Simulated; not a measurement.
Values are calculated unless marked as measured or tabulated.
Ru2+, configuration [Kr] 4d4 5s2 (not the ground configuration).

Level of theory: Dirac Kohn-Sham, PBE, spin-unpolarised, spherical densities, finite nucleus; open shells are shared between the two j in proportion to 2j + 1; Fermi nuclear charge, rms radius 4.4809 fm (a radial shooting solver on a logarithmic mesh with Libxc functionals).

Energy parts (hartree):
| part | energy |
|---|---|
| total | -4530.02067 |
| kinetic | 4714.15136 |
| electron-nucleus | -10914.06420 |
| Hartree | 1802.45431 |
| exchange-correlation | -132.56214 |

Orbitals (lengths in bohr, moments of r in powers of bohr; r(max) is where P^2 peaks; r(90%) holds 90 % of the orbital's charge):
[
 {"orbital": "1s1/2", "occ.": "2", "eigenvalue (hartree)": "-806.8518", "r(max)": "0.02171", "r(90%)": "0.0599", "<r^4>": "5.909e-06", "<r>": "0.03344"},
 {"orbital": "2s1/2", "occ.": "2", "eigenvalue (hartree)": "-116.9617", "r(max)": "0.1230", "r(90%)": "0.225", "<r^4>": "0.001074", "<r>": "0.1453"},
 {"orbital": "2p1/2", "occ.": "2", "eigenvalue (hartree)": "-108.1591", "r(max)": "0.09548", "r(90%)": "0.202", "<r^4>": "0.0007079", "<r>": "0.1236"},
 {"orbital": "2p3/2", "occ.": "4", "eigenvalue (hartree)": "-103.3482", "r(max)": "0.09947", "r(90%)": "0.209", "<r^4>": "0.0008016", "<r>": "0.1284"},
 {"orbital": "3s1/2", "occ.": "2", "eigenvalue (hartree)": "-21.52229", "r(max)": "0.3617", "r(90%)": "0.594", "<r^4>": "0.05308", "<r>": "0.4024"},
 {"orbital": "3p1/2", "occ.": "2", "eigenvalue (hartree)": "-18.10817", "r(max)": "0.3485", "r(90%)": "0.597", "<r^4>": "0.05391", "<r>": "0.3956"},
 {"orbital": "3p3/2", "occ.": "4", "eigenvalue (hartree)": "-17.29141", "r(max)": "0.3580", "r(90%)": "0.613", "<r^4>": "0.05966", "<r>": "0.4062"},
 {"orbital": "3d3/2", "occ.": "4", "eigenvalue (hartree)": "-11.25153", "r(max)": "0.2994", "r(90%)": "0.608", "<r^4>": "0.05830", "<r>": "0.3819"},
 {"orbital": "3d5/2", "occ.": "6", "eigenvalue (hartree)": "-11.09231", "r(max)": "0.3022", "r(90%)": "0.613", "<r^4>": "0.06023", "<r>": "0.3854"},
 {"orbital": "4s1/2", "occ.": "2", "eigenvalue (hartree)": "-3.87655", "r(max)": "0.9107", "r(90%)": "1.46", "<r^4>": "1.955", "<r>": "1.006"},
 {"orbital": "4p1/2", "occ.": "2", "eigenvalue (hartree)": "-2.84352", "r(max)": "0.9588", "r(90%)": "1.59", "<r^4>": "2.775", "<r>": "1.082"},
 {"orbital": "4p3/2", "occ.": "4", "eigenvalue (hartree)": "-2.71299", "r(max)": "0.9823", "r(90%)": "1.63", "<r^4>": "3.071", "<r>": "1.110"},
 {"orbital": "4d3/2", "occ.": "1.6", "eigenvalue (hartree)": "-1.15231", "r(max)": "1.149", "r(90%)": "2.19", "<r^4>": "9.972", "<r>": "1.415"},
 {"orbital": "4d5/2", "occ.": "2.4", "eigenvalue (hartree)": "-1.13647", "r(max)": "1.158", "r(90%)": "2.21", "<r^4>": "10.34", "<r>": "1.428"},
 {"orbital": "5s1/2", "occ.": "2", "eigenvalue (hartree)": "-0.81769", "r(max)": "2.318", "r(90%)": "3.72", "<r^4>": "82.51", "<r>": "2.584"}
]

The highest occupied level is 5s1/2 at -22.251 eV. The density falls to 0.001 e/bohr^3 at r = 4.06 bohr. The electron density at the nucleus is 1.101e+05 e/bohr^3.

Cost: the run behind this took 0.11 s of wall time on one thread of Arm Neoverse V1. The host was shared, so the time is rough.
